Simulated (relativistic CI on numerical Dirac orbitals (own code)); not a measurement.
## Po30+: computed level list

These numbers are calculated, not measured: Dirac-Coulomb-Breit CI, KLI orbitals optimised for each configuration, a model potential for QED, unscaled Slater integrals (own radial code, finite nucleus).

Configuration list (outside the closed core [Ar] 3d10 4p6 4d10): 4s²4f⁸, 4s²4f⁷5s, 4s²4f⁶5s², 4s4f⁹, 4f¹⁰. Levels of other configurations are missing.

```
No.  Configuration  Term   J  E (cm⁻¹)   %  Next component (%)  Landé g
 41         4s²4f⁸    ⁵I   5  141903.8  27               26 ⁵G    1.089
 42         4s²4f⁸    ⁵D   3  144115.4  35               17 ³F    1.203
 43         4s²4f⁸    ⁵H   3  145280.2  40               28 ⁵G    0.821
 44         4s²4f⁸    ³O  12  147428.0  74               26 ¹Q    1.058
 45         4s²4f⁸    ³O  11  148505.1  54               46 ³N    1.042
 46         4s²4f⁸    ⁵D   4  149237.4  23               20 ⁵G    1.143
 47         4s²4f⁸    ⁵K   6  151370.3  25               19 ⁵L    0.983
 48         4s²4f⁸    ⁵I   7  153591.5  35               23 ⁵H    1.146
 49         4s²4f⁸    ³M   8  153969.1  33               28 ¹L    1.023
 50         4s²4f⁸    ⁵D   1  154905.0  28               22 ³P    1.318
 51         4s²4f⁸    ³N   9  155064.5  32               26 ³M    1.029
 52         4s²4f⁸    ⁵I   6  157201.3  30               19 ³H    1.091
 53         4s²4f⁸    ⁵I   5  157788.9  31               21 ⁵H    0.988
 54         4s²4f⁸    ⁵G   3  160736.0  24               17 ⁵P    1.166
 55         4s²4f⁸    ⁵P   2  162314.3  17               15 ³F    1.128
 56         4s²4f⁸    ⁵D   1  162656.1  54               20 ³P    1.620
 57         4s²4f⁸    ⁵D   0  162900.7  53               40 ³P         
 58         4s²4f⁸    ⁵H   7  163766.5  32               18 ⁵K    1.121
 59         4s²4f⁸    ³M  10  165137.6  66               24 ³N    1.066
 60         4s²4f⁸    ⁵G   4  166314.2  36               20 ⁵D    1.145
 61         4s²4f⁸    ³F   3  167849.3  38               18 ¹F    1.038
 62         4s²4f⁸    ⁵K   6  168036.1  22               18 ¹I    1.023
 63         4s²4f⁸    ³P   2  170766.1  22               16 ⁵G    1.188
 64         4s²4f⁸    ³H   4  170849.9  20               19 ⁵H    1.029
 65         4s²4f⁸    ⁵K   7  172033.9  27               18 ³I    1.061
 66         4s²4f⁸    ³D   1  174577.6  33               29 ³P    1.250
 67         4s²4f⁸    ³M   9  175631.1  46               22 ³L    1.042
 68         4s²4f⁸    ³K   8  175826.3  50               31 ³L    1.052
 69         4s²4f⁸    ⁵H   5  176658.3  29               17 ³H    1.074
 70         4s²4f⁸    ⁵H   7  177769.9  22               20 ³K    1.081
 71         4s²4f⁸    ³K   6  179266.2  41               13 ⁵G    1.015
 72         4s²4f⁸    ³H   5  179604.5  38               20 ³I    1.048
 73         4s²4f⁸    ³G   3  181102.2  33               23 ⁵H    0.897
 74         4s²4f⁸    ³H   4  181267.4  27               19 ³F    1.009
 75         4s²4f⁸    ³F   2  182139.5  38               36 ⁵G    0.730
 76         4s²4f⁸    ³K   7  183747.4  39               23 ³I    1.043
 77         4s²4f⁸    ³K   8  186378.1  46               21 ⁵I    1.090
 78         4s²4f⁸    ⁵F   4  186854.8  26               25 ⁵D    1.274
 79         4s²4f⁸    ³I   6  188803.9  32               16 ¹I    1.045
 80         4s²4f⁸    ³D   1  188903.0  42               19 ⁵F    0.837
 81         4s²4f⁸    ³I   7  189310.3  52               25 ³K    1.088
 82         4s²4f⁸    ³I   5  189545.0  27               20 ³H    0.976
 83         4s²4f⁸    ⁵G   3  190253.6  34               26 ⁵F    1.063
 84         4s²4f⁸    ³O  10  191290.9  44               27 ³M    1.004
 85         4s²4f⁸    ¹G   4  191996.0  20               18 ⁵I    0.930
```

Energies count from the lowest computed level.

The mean weight of the leading LS term, summed over parents, in these 45 levels is 35 %, and that of the leading jj configuration (from the same eigenvectors) 64 %, so the LS labels are nominal.

At this charge energies of transitions that change n are usually good to better than 1 %, and those within a shell (Δn = 0) to a few per cent. Terms inside the open d or f shell come out too wide with unscaled integrals, by 10 to 20 % near the neutral atom and by less at high charge.

LS names give the leading component of a level, which can be under half, so a name can repeat, a term be missing and a line seem to break the LS rules.

The calculation behind this needed 0.62 s (wall time) on one thread (processor not recorded).
